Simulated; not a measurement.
Input (PBE0/def2-TZVPD):

Input:
```yaml
crystal:
  periodic: [false, false, false]
  atoms:
    - {symbol: C, position_ang: [-2.77088046, -0.52147517, -0.39726479]}
    - {symbol: C, position_ang: [-1.57229449, 0.05967061, 0.25603450]}
    - {symbol: C, position_ang: [-0.29212937, -0.10046738, -0.56599864]}
    - {symbol: C, position_ang: [0.94713321, 0.44985907, 0.12188031]}
    - {symbol: C, position_ang: [2.18495583, 0.36143217, -0.75963431]}
    - {symbol: O, position_ang: [1.12232143, -0.30253991, 1.32834745]}
    - {symbol: H, position_ang: [-3.76666002, -0.21408892, -0.10888405]}
    - {symbol: H, position_ang: [-2.67936964, -1.36512490, -1.06908985]}
    - {symbol: H, position_ang: [-1.40705397, -0.40814687, 1.23773588]}
    - {symbol: H, position_ang: [-1.74126359, 1.12162099, 0.47210711]}
    - {symbol: H, position_ang: [-0.40965414, 0.40434291, -1.52867640]}
    - {symbol: H, position_ang: [-0.12371593, -1.16097177, -0.77907123]}
    - {symbol: H, position_ang: [0.76532595, 1.50355441, 0.37917854]}
    - {symbol: H, position_ang: [3.06465689, 0.74861962, -0.23894815]}
    - {symbol: H, position_ang: [2.05575464, 0.94628371, -1.67265712]}
    - {symbol: H, position_ang: [2.38013377, -0.67678707, -1.03485562]}
    - {symbol: H, position_ang: [1.90256626, 0.02690149, 1.78627883]}
basis:
  gaussian:
    orbitals: def2-TZVPD
hamiltonian:
  xc: {name: PBE0}
magnetization: {spin_polarized: true, initial_magnetization: 1}
output: {forces: true}
```

Output:

```
WARN dft: RAYON_NUM_THREADS=12 ignored (pool sized by the plan → 12); use --threads N
Functional definition: PBE0
integrals: 0.30 GiB planned
1615 factors; their error is unknown
0.47 GiB of the device are held for the grids
2.06 GiB of device memory are held for the factors and their scratch space
mean field: 2.93 GiB planned
mean field evaluation 1: about -7391.7783 eV, gradient 5.3e1 eV
mean field evaluation 2: about -7384.9642 eV, gradient 6.6e1 eV
mean field evaluation 4: about -7404.0528 eV, gradient 3.7e0 eV
mean field evaluation 8: about -7404.1033 eV, gradient 6.9e-2 eV
mean field evaluation 16: about -7404.0667 eV, gradient 4.8e-4 eV
mean field -7404.06670640 eV, -272.0944328037 hartree, gradient 2.2e-5 eV, S^2 0.755006; 0 other end points of the search recorded, 0 dependent functions left out
the calculation of the forces begins
reference -7404.06675300 eV, -272.0944345161 hartree; 25, 24 occupied and 299, 300 virtual orbitals, 1615 factors
Total energy: -7404.06675300 eV, -272.0944345161 hartree
Atom 0 at    -2.770880    -0.521475    -0.397265 Å, force     0.137526     0.068136     0.055067 eV/Å
Atom 1 at    -1.572294     0.059671     0.256034 Å, force     0.071807    -0.064047    -0.142450 eV/Å
Atom 2 at    -0.292129    -0.100467    -0.565999 Å, force    -0.025741     0.082908     0.189041 eV/Å
Atom 3 at     0.947133     0.449859     0.121880 Å, force     0.072442    -0.255638     0.120580 eV/Å
Atom 4 at     2.184956     0.361432    -0.759634 Å, force    -0.164593     0.002161     0.107189 eV/Å
Atom 5 at     1.122321    -0.302540     1.328347 Å, force     0.034884     0.198479    -0.215675 eV/Å
Atom 6 at    -3.766660    -0.214089    -0.108884 Å, force    -0.046041     0.017460     0.018447 eV/Å
Atom 7 at    -2.679370    -1.365125    -1.069090 Å, force     0.008423    -0.043224    -0.031875 eV/Å
Atom 8 at    -1.407054    -0.408147     1.237736 Å, force    -0.002292    -0.018248     0.021000 eV/Å
Atom 9 at    -1.741264     1.121621     0.472107 Å, force    -0.007544     0.028566    -0.000568 eV/Å
Atom 10 at    -0.409654     0.404343    -1.528676 Å, force     0.001276     0.023359    -0.037760 eV/Å
Atom 11 at    -0.123716    -1.160972    -0.779071 Å, force     0.007664    -0.045070    -0.007179 eV/Å
Atom 12 at     0.765326     1.503554     0.379179 Å, force    -0.009651     0.033414     0.015165 eV/Å
Atom 13 at     3.064657     0.748620    -0.238948 Å, force     0.021009     0.011852     0.017107 eV/Å
Atom 14 at     2.055755     0.946284    -1.672657 Å, force    -0.009470     0.018846    -0.023217 eV/Å
Atom 15 at     2.380134    -0.676787    -1.034856 Å, force     0.003598    -0.033580    -0.008533 eV/Å
Atom 16 at     1.902566     0.026901     1.786279 Å, force    -0.093298    -0.025375    -0.076340 eV/Å
Dipole moment:     0.254278     0.242942    -0.056658 e Å
```
